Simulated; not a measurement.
Th V, 86 electrons, occupied as [Rn]. Method: Dirac Kohn-Sham, PW91, spin-unpolarised, spherical densities, point nucleus; computed with a radial shooting solver on a logarithmic mesh with Libxc functionals.

Unscreened Slater integrals over Kohn-Sham orbitals (eV). Large and small components are both included.

integral,value
"F0(6p3/2,6p3/2)",13.119
"F2(6p3/2,6p3/2)",7.2377
"F0(6p3/2,6p1/2)",13.770
"G2(6p3/2,6p1/2)",7.2340
"F0(6p3/2,6s1/2)",14.302
"G1(6p3/2,6s1/2)",8.6685
"F0(6p3/2,5d5/2)",15.903
"F2(6p3/2,5d5/2)",5.3984
"G1(6p3/2,5d5/2)",1.6086
"G3(6p3/2,5d5/2)",1.5511
"F0(6p1/2,6p1/2)",14.586
"F0(6p1/2,6s1/2)",15.269
"G1(6p1/2,6s1/2)",10.515
"F0(6p1/2,5d5/2)",17.392
"G3(6p1/2,5d5/2)",2.3087
"F0(6s1/2,6s1/2)",16.096
"F0(6s1/2,5d5/2)",18.813
"G2(6s1/2,5d5/2)",3.5281
"F0(5d5/2,5d5/2)",26.006
"F2(5d5/2,5d5/2)",13.796
"F4(5d5/2,5d5/2)",9.3838

Cost: the calculation behind this took 0.17 s (wall time) on one thread of Arm Neoverse V2. The host was shared, so the time is rough.
